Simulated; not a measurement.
Reactions of CH7AlBN (`CN[BH][AlH2]`).

Gas-phase electronic energies from the program, PBE0-D4/def2-TZVP geometries. CCSD(T)/CBS is the MP2 limit (def2-TZVPP, def2-QZVPP) plus CCSD(T) − MP2 in def2-TZVPP, frozen cores. This one scheme is used for every species. Functionals use def2-TZVPP. Elements past krypton have def2 core potentials. For Br, Se, Sn outer-core shells are correlated without core-valence functions, which leaves a few kJ/mol of doubt a bond. Scalar relativity is left out up to krypton. One conformer a species, not always the lowest.

```json
{"reaction": "`CN[BH][AlH2]` + HCl → `[AlH2][BH]Cl` + CH₃NH₂", "HF/CBS(def2) (kcal/mol)": "10.2", "ωB97M-V (kcal/mol)": "14.2", "B2PLYP (kcal/mol)": "14.0", "CCSD/CBS(def2) (kcal/mol)": "13.4"}
{"reaction": "`CN[BH][AlH2]` + HBr → `CNBBr` + `[AlH3]`", "HF/CBS(def2) (kcal/mol)": "-30.7", "ωB97M-V (kcal/mol)": "-27.7", "B2PLYP (kcal/mol)": "-27.7", "CCSD/CBS(def2) (kcal/mol)": "-27.5"}
{"reaction": "`CN[BH][AlH2]` + `C[SeH]` → `C[Se][BH][AlH2]` + CH₃NH₂", "HF/CBS(def2) (kcal/mol)": "12.3", "ωB97M-V (kcal/mol)": "11.3", "B2PLYP (kcal/mol)": "11.1", "CCSD/CBS(def2) (kcal/mol)": "9.7"}
{"reaction": "`CN[BH][AlH2]` + `C=CCC` → `CCBNC` + `C=[CH][AlH2]`", "HF/CBS(def2) (kcal/mol)": "-16.9", "ωB97M-V (kcal/mol)": "-17.0", "B2PLYP (kcal/mol)": "-16.1", "CCSD/CBS(def2) (kcal/mol)": "-15.9"}
{"reaction": "`CN[BH][AlH2]` + `C=[CH][SnH3]` → `[AlH2]/[CH]=[CH]/[SnH3]` + `BNC`", "HF/CBS(def2) (kcal/mol)": "-11.0", "ωB97M-V (kcal/mol)": "-10.2", "B2PLYP (kcal/mol)": "-10.4", "CCSD/CBS(def2) (kcal/mol)": "-9.4"}
{"reaction": "`CN[BH][AlH2]` + `[SiH3]N[SiH3]` → `[AlH2][N]([SiH3])[SiH3]` + `BNC`", "HF/CBS(def2) (kcal/mol)": "-34.3", "ωB97M-V (kcal/mol)": "-34.5", "B2PLYP (kcal/mol)": "-34.0", "CCSD/CBS(def2) (kcal/mol)": "-33.9"}
{"reaction": "`CN[BH][AlH2]` + H₂O → `CNBO` + `[AlH3]`", "HF/CBS(def2) (kcal/mol)": "-40.3", "ωB97M-V (kcal/mol)": "-35.3", "B2PLYP (kcal/mol)": "-35.4", "CCSD/CBS(def2) (kcal/mol)": "-33.4"}
{"reaction": "`CN[BH][AlH2]` + `[OH][AlH][Cl]` → `[AlH2][BH]Cl` + `C[NH][AlH][OH]`", "HF/CBS(def2) (kcal/mol)": "32.2", "ωB97M-V (kcal/mol)": "33.4", "B2PLYP (kcal/mol)": "33.1", "CCSD/CBS(def2) (kcal/mol)": "32.6"}
{"reaction": "`CN[BH][AlH2]` + `O[SiH]([SiH3])O[SiH3]` → `O[SiH]([SiH3])[O][AlH2]` + `CNB[SiH3]`", "HF/CBS(def2) (kcal/mol)": "-18.9", "ωB97M-V (kcal/mol)": "-19.8", "B2PLYP (kcal/mol)": "-20.6", "CCSD/CBS(def2) (kcal/mol)": "-19.7"}
{"reaction": "`CN[BH][AlH2]` + `OCF` → `CNBOCF` + `[AlH3]`", "HF/CBS(def2) (kcal/mol)": "-37.1", "ωB97M-V (kcal/mol)": "-33.5", "B2PLYP (kcal/mol)": "-33.0", "CCSD/CBS(def2) (kcal/mol)": "-32.4"}
```

(1) Give the CCSD(T)/CBS values in the same order. (An estimate is asked.)

Largest T1 diagnostic: 0.014, for `C[Se][BH][AlH2]`.

## Answers

(1) Computed: 13.9, -27.2, 9.1, -15.7, -9.4, -34.2, -32.5, 32.8, -19.7, -31.9 kcal/mol.

Wall-clock times of runs on species here (2 to 15 atoms): PBE0-D4/def2-TZVPP single point (26 runs), 0.2 to 10 s each on 2 to 4 threads; B97M-V/def2-TZVPP single point (22 runs), 0.55 to 22 s each on 2 to 4 threads; wB97M-V/def2-TZVPP single point (26 runs), 0.55 to 26 s each on 2 to 4 threads; MP2/def2-QZVPP single point (20 runs), 4.3 to 46 s each on 2 to 4 threads, plus one NVIDIA H100 GPU for one of the runs; CCSD(T)/def2-TZVPP single point (26 runs), 0.25 s to 14 min each on 2 to 4 threads, plus one NVIDIA H100 GPU for 2 of the runs; PBE0-D4/def2-TZVP vibrational analysis (22 runs), 0.8 s to 3.5 min each on 2 to 4 threads, plus one NVIDIA H100 GPU for one of the runs. They ran on various AMD EPYC, Arm Neoverse and Intel Xeon processors (where recorded). Some hosts and some GPUs were shared with other jobs. The program was a development build.
